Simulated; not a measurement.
Isoelectronic series with 83 electrons, each ion in its NIST ground configuration. Calculated with a radial shooting solver on a logarithmic mesh with Libxc functionals: scalar-relativistic Kohn-Sham, BLYP, spin-polarised, spherical densities, point nucleus; open shells are filled with parallel spins first (spin-orbit coupling, left out, can overturn this in heavy ions). Total energies (hartree) and mean radii <r> (bohr):

ion,configuration,E (hartree),6s down,6s up
Bi,[Hg] 6p3,-21531.8947,2.164,2.182
Po+,[Hg] 6p3,-22193.5315,2.009,2.022
At2+,[Hg] 6p3,-22868.0386,1.880,1.890
Rn3+,[Hg] 6p3,-23555.5403,1.770,1.779
Fr4+,[Hg] 6p3,-24256.1766,1.676,1.684
Ra5+,[Hg] 6p3,-24970.0997,1.594,1.602
Ac6+,[Hg] 6p3,-25697.4732,1.522,1.528
Th7+,[Hg] 6p3,-26438.4715,1.457,1.463
Pa8+,[Hg] 6p3,-27193.2794,1.398,1.404
U9+,[Hg] 6p3,-27962.0929,1.345,1.350
Np10+,[Hg] 5f1 6p2,-28744.8495,1.306,1.308
Pu11+,[Hg] 5f1 6p2,-29542.4532,1.260,1.262
Am12+,[Hg] 5f1 6p2,-30354.7354,1.218,1.220
Cm13+,[Hg] 5f1 6p2,-31181.9411,1.179,1.181
Bk14+,[Hg] 5f2 6p1,-32024.6669,1.150,1.149
Cf15+,[Hg] 5f3,-32883.1807,1.123,1.120
Es16+,[Hg] 5f3,-33757.1841,1.090,1.087
Fm17+,[Hg] 5f3,-34647.2704,1.059,1.056
Md18+,[Hg] 5f3,-35553.7686,1.030,1.027

Run times: 19 timed runs behind this took 0.42 to 0.47 s of wall time each (median 0.44 s), on one thread (processor not recorded).
